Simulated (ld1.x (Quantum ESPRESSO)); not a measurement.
Logarithmic derivatives: mendelevium, PAW

mendelevium (Md), PAW, made with ld1.x (Quantum ESPRESSO) 7.5 (PBE, scalar-relativistic). Core [Xe] 4f14 5d10, reference 5f13 6s2 6p6 6d0 7s2 7p0. Waves: 6s (bound): rcut 1.55, rcutus 1.85 bohr; 7s (bound): rcut 1.55, rcutus 1.85 bohr; 6p (bound): rcut 3.10, rcutus 3.40 bohr; 7p (bound, empty): rcut 3.10, rcutus 3.40 bohr; 6d (bound, empty): rcut 2.80, rcutus 3.65 bohr; 6d channel at 0.7 Ry: rcut 2.80, rcutus 3.65 bohr; 5f (bound): rcut 0.95, rcutus 1.15 bohr; 5f channel at -0.05 Ry: rcut 0.95, rcutus 1.15 bohr. Local part: all-electron potential smoothed inside 3.65 bohr (lloc = -2). Core correction: Bessel-smoothed model core inside 1.00 bohr. Augmentation charge: PSQ, inside the norm-conserving radii.

The phase is arctan(r·u′/u) with u = r·R(r), unwrapped; energies in Ry, scanned from -7 to 5 Ry. A pole is an energy at which the radial function vanishes at the test radius. The pseudo phase is shifted by a multiple of π to meet the all-electron one at the reference energy, and phase errors are pseudo minus all-electron; the curves can meet again beyond the range given. Levels narrower than the energy grid can be missing from the lists of poles.

Question: For each channel, where are the poles, and over which energies does the pseudopotential scatter like the atom?

Answer:

```json
{"channel": "s", "radius (bohr)": "3.97", "reference energy (Ry)": "-0.30", "poles, all-electron": "0.34, 4.07", "poles, pseudo": "0.34, 4.19", "unbroken range about the reference energy with phases within 0.05 rad": "below 1.6", "phase error 1 Ry above the reference energy (rad)": "+0.003"}
{"channel": "p", "radius (bohr)": "3.97", "reference energy (Ry)": "-0.06", "poles, all-electron": "-1.84, 1.37", "poles, pseudo": "-1.84, 1.37", "unbroken range about the reference energy with phases within 0.05 rad": "below 3.0", "phase error 1 Ry above the reference energy (rad)": "+0.000"}
{"channel": "d", "radius (bohr)": "3.97", "reference energy (Ry)": "-0.03", "poles, all-electron": "0.33, 3.05", "poles, pseudo": "0.33, 3.05", "unbroken range about the reference energy with phases within 0.05 rad": "below 4.7", "phase error 1 Ry above the reference energy (rad)": "-0.000"}
{"channel": "f", "radius (bohr)": "3.97", "reference energy (Ry)": "-0.40", "poles, all-electron": "-0.38, 2.12", "poles, pseudo": "-0.38, 2.18", "unbroken range about the reference energy with phases within 0.05 rad": "below 2.9", "phase error 1 Ry above the reference energy (rad)": "+0.001"}
```

Phases in the d channel:

```json
{"E (Ry)": "-7.00", "all-electron": "1.475", "pseudo": "1.475"}
{"E (Ry)": "-6.48", "all-electron": "1.472", "pseudo": "1.472"}
{"E (Ry)": "-5.96", "all-electron": "1.467", "pseudo": "1.467"}
{"E (Ry)": "-5.44", "all-electron": "1.463", "pseudo": "1.463"}
{"E (Ry)": "-4.92", "all-electron": "1.457", "pseudo": "1.457"}
{"E (Ry)": "-4.40", "all-electron": "1.450", "pseudo": "1.450"}
{"E (Ry)": "-3.88", "all-electron": "1.442", "pseudo": "1.442"}
{"E (Ry)": "-3.36", "all-electron": "1.433", "pseudo": "1.433"}
{"E (Ry)": "-2.84", "all-electron": "1.421", "pseudo": "1.421"}
{"E (Ry)": "-2.32", "all-electron": "1.404", "pseudo": "1.404"}
{"E (Ry)": "-1.80", "all-electron": "1.381", "pseudo": "1.381"}
{"E (Ry)": "-1.28", "all-electron": "1.343", "pseudo": "1.343"}
{"E (Ry)": "-0.76", "all-electron": "1.266", "pseudo": "1.266"}
{"E (Ry)": "-0.24", "all-electron": "0.893", "pseudo": "0.893"}
{"E (Ry)": "0.28", "all-electron": "-1.532", "pseudo": "-1.532"}
{"E (Ry)": "0.80", "all-electron": "-1.834", "pseudo": "-1.834"}
{"E (Ry)": "1.32", "all-electron": "-2.619", "pseudo": "-2.620"}
{"E (Ry)": "1.84", "all-electron": "-4.348", "pseudo": "-4.349"}
{"E (Ry)": "2.36", "all-electron": "-4.599", "pseudo": "-4.599"}
{"E (Ry)": "2.88", "all-electron": "-4.691", "pseudo": "-4.691"}
{"E (Ry)": "3.40", "all-electron": "-4.753", "pseudo": "-4.751"}
{"E (Ry)": "3.92", "all-electron": "-4.817", "pseudo": "-4.814"}
{"E (Ry)": "4.44", "all-electron": "-4.932", "pseudo": "-4.914"}
{"E (Ry)": "4.96", "all-electron": "-5.459", "pseudo": "-5.259"}
```

Run time: the calculation behind this took 3.2 s of wall time on one thread (processor not recorded).
